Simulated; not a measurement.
Values are calculated unless marked as measured or tabulated.
Species: Bk LXIX. Configuration: [Ar] 3d10 4s1 (the NIST ground configuration).

Code: a radial shooting solver on a logarithmic mesh with Libxc functionals. Model: scalar-relativistic Kohn-Sham, PBE, spin-unpolarised, spherical densities, point nucleus.

Energy parts (eV):
total: -756808.97
kinetic: 935171.94
electron-nucleus: -1791844.08
Hartree: 109212.48
exchange-correlation: -9349.31

Orbitals (lengths in bohr, moments of r in powers of bohr; <r^-3> diverges for s and p1/2; r(90%) holds 90 % of the orbital's charge):
| orbital | occ. | eigenvalue (eV) | <r> | r(90%) | <1/r> | <r^-3> |
|---|---|---|---|---|---|---|
| 1s | 2 | -136922.1 | 0.01257 | 0.0234 | 136.2 | - |
| 2s | 2 | -29719.49 | 0.05263 | 0.0824 | 32.16 | - |
| 2p | 6 | -25000.57 | 0.04984 | 0.0816 | 25.92 | 60140 |
| 3s | 2 | -10700.95 | 0.1338 | 0.196 | 12.02 | - |
| 3p | 6 | -9388.363 | 0.1382 | 0.206 | 10.30 | 15670 |
| 3d | 10 | -8404.582 | 0.1253 | 0.192 | 9.490 | 1667 |
| 4s | 1 | -5352.575 | 0.2624 | 0.371 | 5.937 | - |

The highest occupied level is 4s at -5352.6 eV. For comparison, the ionisation energy in NIST's Atomic Spectra Database is 5360 eV (theoretical). In exact Kohn-Sham theory the highest level is minus the ionisation energy, but local and semilocal functionals leave it too shallow, through self-interaction and a potential that decays too fast; potentials with the right tail come closer.

Beside tabulated values, note that spin-unpolarised runs miss the spin-polarisation part of the exchange energy of open shells, and scalar-relativistic runs lack spin-orbit coupling.

Cost: the run behind this took 0.09 s on one thread (processor not recorded).
